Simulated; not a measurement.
Results of a calculation; reference values are marked as such.
Species: Pm2+. Configuration: [Xe] 4f4.5 6p0.5 (fractional occupations, a model configuration).

Level of theory: Dirac Kohn-Sham, BLYP, spin-unpolarised, spherical densities, finite nucleus; open shells are shared between the two j in proportion to 2j + 1; Fermi nuclear charge, rms radius 4.962 fm (a radial shooting solver on a logarithmic mesh with Libxc functionals).

Energy parts (eV):
total: -272837.05
kinetic: 295007.57
electron-nucleus: -666466.34
Hartree: 104878.24
exchange-correlation: -6256.52

Orbitals (lengths in bohr, moments of r in powers of bohr; <r^-3> diverges for s and p1/2):
orbital	occ.	eigenvalue (eV)	<r^2>	<r>	<r^4>	<r^-3>	small-component weight
1s1/2	2	-44997.90	0.0007317	0.02318	1.417e-06	-	5.13e-02
2s1/2	2	-7328.043	0.01150	0.09845	0.0002288	-	1.12e-02
2p1/2	2	-6941.262	0.008389	0.08244	0.0001427	-	1.13e-02
2p3/2	4	-6380.836	0.009636	0.08896	0.0001824	8412	1.05e-02
3s1/2	2	-1612.106	0.07748	0.2602	0.009092	-	3.50e-03
3p1/2	2	-1446.153	0.07256	0.2498	0.008356	-	3.45e-03
3p3/2	4	-1333.492	0.07985	0.2624	0.01005	1742	3.24e-03
3d3/2	4	-1044.774	0.06449	0.2339	0.007467	289.4	3.12e-03
3d5/2	6	-1020.357	0.06654	0.2378	0.007908	260.3	3.06e-03
4s1/2	2	-334.8155	0.3964	0.5925	0.2287	-	1.10e-03
4p1/2	2	-271.6550	0.4202	0.6076	0.2643	-	1.03e-03
4p3/2	4	-246.9812	0.4603	0.6361	0.3173	382.4	9.56e-04
4d3/2	4	-143.0321	0.5385	0.6811	0.4731	53.28	8.00e-04
4d5/2	6	-138.6385	0.5546	0.6913	0.5020	47.35	7.81e-04
5s1/2	2	-58.2422	2.279	1.424	7.656	-	2.37e-04
5p1/2	2	-41.0202	2.880	1.595	12.70	-	1.89e-04
5p3/2	4	-37.5563	3.200	1.681	15.69	53.12	1.71e-04
4f5/2	1.92857	-19.7023	1.265	0.9786	4.505	5.953	4.26e-04
4f7/2	2.57143	-19.2010	1.301	0.9915	4.806	5.757	4.19e-04
6p1/2	0.166667	-11.4012	19.28	4.154	535.6	-	3.28e-05
6p3/2	0.333333	-10.9019	20.86	4.322	623.9	7.839	3.09e-05

The highest occupied level is 6p3/2 at -10.902 eV. Summed over all electrons, <r^2> = 49.38 bohr^2, which gives a Langevin (diamagnetic) susceptibility term of -39.1 x 10^-6 cm^3/mol. The density falls to 0.001 e/bohr^3 at r = 4.01 bohr.

Run time: the calculation behind this took 0.09 s on one thread (processor not recorded).
